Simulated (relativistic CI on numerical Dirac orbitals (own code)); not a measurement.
# Hyperfine structure of Pa LXIII, mass number 231

Method of calculation: Dirac-Coulomb-Breit CI, orbitals from a KLI potential per configuration, model QED, unscaled Slater integrals (own radial code, finite nucleus).

Configuration list (outside the closed core [Ar]): 3d10.4s, 3d10.4p, 3d10.4d, 3d10.4f, 3d10.5s, 3d10.5p, 3d10.5d, 3d10.5f, 3d10.5g, 3d9.4p2, 3d9.4s2, 3d10.6s, 3d8.4s.4p2, 3d10.6p, 3d9.4p.4d, 3d10.6d. Levels of other configurations are missing.

Nuclear spin I = 3/2, μ = 1.99 μN, Q = -1.72 b (tables of Stone and Pyykkö). The electronic factors are computed for point nuclear moments, without core polarisation or the Bohr-Weisskopf and QED corrections.

| Level | E (10³ cm⁻¹) | A (GHz) | B (GHz) |
| --- | --- | --- | --- |
| 3d10.4s 2S_1/2 | 0.0 | 7368 |  |
| 3d10.4p 2P°_1/2 | 1157.1 | 2526 |  |
| 3d10.4p 2P°_3/2 | 3613.3 | 188.3 | -526 |
| 3d10.4d 2D_3/2 | 5295.2 | 98.47 | -94.8 |
| 3d10.4d 2D_5/2 | 5800.8 | 37.55 | -104 |
| 3d10.4f 2F°_5/2 | 7564.8 | 21.48 | -29.6 |
| 3d10.4f 2F°_7/2 | 7714.4 | 11.55 | -32.6 |
| 3d10.5s 2S_1/2 | 14268.9 | 3497 |  |

Levels with J = 0, under 50 % of one LS term, or S terms without an open s electron are left out. Small factors come from cancelling terms and can be off by tens of per cent or more.

At this charge energies of transitions that change n are usually good to better than 1 %, and those within a shell (Δn = 0) to a few per cent.

Give the hyperfine levels of 3d10.4s 2S_1/2 relative to its centre of gravity.

With K = F(F + 1) − I(I + 1) − J(J + 1), E = AK/2: F = 1: -9210, F = 2: 5526 GHz.

LS names give the leading component of a level, which can be under half, so a name can repeat, a term be missing and a line seem to break the LS rules.

Run time: the calculation behind this needed 0.56 s on one thread (processor not recorded).
